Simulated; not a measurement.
Results of a calculation; reference values are marked as such.
Fm, configuration [Rn] 5f12 7s2.

Code: a radial shooting solver on a logarithmic mesh with Libxc functionals. Model: scalar-relativistic Kohn-Sham, PBE, spin-polarised, spherical densities, finite nucleus; open shells are filled with parallel spins first (spin-orbit coupling, left out, can overturn this in heavy ions); Fermi nuclear charge, rms radius 5.89 fm (estimated from 0.836 A^(1/3) + 0.57 fm).

Energy parts (Ry):
| part | energy |
|---|---|
| total | -69385.5127 |
| kinetic | 84773.6582 |
| electron-nucleus | -178588.8264 |
| Hartree | 25530.4989 |
| exchange-correlation | -1100.8433 |

Orbitals (lengths in bohr, moments of r in powers of bohr; <r^-3> diverges for s and p1/2):
orbital  occ.  eigenvalue (Ry)      <r>      <r^2>   <1/r>  <r^-3>
1s down     1        -10477.91  0.01200  0.0002050   143.7       -
1s up       1        -10477.91  0.01200  0.0002050   143.7       -
2s up       1        -2024.737  0.05032   0.003027   33.95       -
2s down     1        -2024.736  0.05032   0.003026   33.95       -
2p up       3        -1627.697  0.04811   0.002844   26.91   68330
2p down     3        -1627.696  0.04811   0.002844   26.91   68330
3s up       1        -524.4320   0.1301    0.01943   12.40       -
3s down     1        -524.4113   0.1301    0.01943   12.40       -
3p up       3        -416.2743   0.1364    0.02161   10.45   17130
3p down     3        -416.2522   0.1364    0.02161   10.45   17130
3d up       5        -334.1708   0.1247    0.01814   9.593    1750
3d down     5        -334.1533   0.1246    0.01814   9.593    1750
4s up       1        -139.7699   0.2794    0.08807   5.436       -
4s down     1        -139.7568   0.2794    0.08808   5.436       -
4p up       3        -104.5583   0.3047     0.1054   4.666    4707
4p down     3        -104.5476   0.3047     0.1054   4.666    4707
4d up       5        -73.27643   0.3149     0.1139   4.208   445.5
4d down     5        -73.26436   0.3149     0.1139   4.208   445.4
4f up       7        -41.64324   0.3047     0.1078   3.869   102.8
4f down     7        -41.62364   0.3046     0.1077   3.869   102.8
5s up       1        -32.05612   0.5671     0.3594   2.515       -
5s down     1        -31.99500   0.5667     0.3589   2.517       -
5p up       3        -20.77570   0.6435     0.4647   2.135    1213
5p down     3        -20.69794   0.6430     0.4641   2.137    1216
5d up       5        -10.07807   0.7434     0.6276   1.793   96.36
5d down     5         -9.98853   0.7430     0.6270   1.794   96.60
6s up       1         -4.43093    1.251      1.752   1.062       -
6s down     1         -4.35439    1.255      1.763   1.058       -
6p up       3         -1.85716    1.605      2.918  0.8055   176.3
6p down     3         -1.80509    1.616      2.958  0.7997   173.0
5f up       7         -0.40751    1.116      1.564   1.212   11.37
5f down     5         -0.32385    1.133      1.629   1.203   11.23
7s up       1         -0.29964    3.840      16.84  0.3248       -
7s down     1         -0.29358    3.878      17.18  0.3214       -

The highest occupied level is 7s down at -3.994 eV. The density falls to 0.001 e/bohr^3 at r = 5.01 bohr. Summed over all electrons, <r^2> = 87.87 bohr^2, which gives a Langevin (diamagnetic) susceptibility term of -69.6 x 10^-6 cm^3/mol. For comparison, the ionisation energy in NIST's Atomic Spectra Database is 6.5 eV (semi-empirical). In exact Kohn-Sham theory the highest level is minus the ionisation energy, but local and semilocal functionals leave it too shallow, through self-interaction and a potential that decays too fast; potentials with the right tail come closer. The spin density at the nucleus is 0.73 e/bohr^3 (1s 0.02, 2s -1.43, 3s -10.43, 4s 9.86, 5s -33.30, 6s 28.94, 7s 7.08).

Run time: the calculation behind this took 0.52 s of wall time on one thread (processor not recorded).
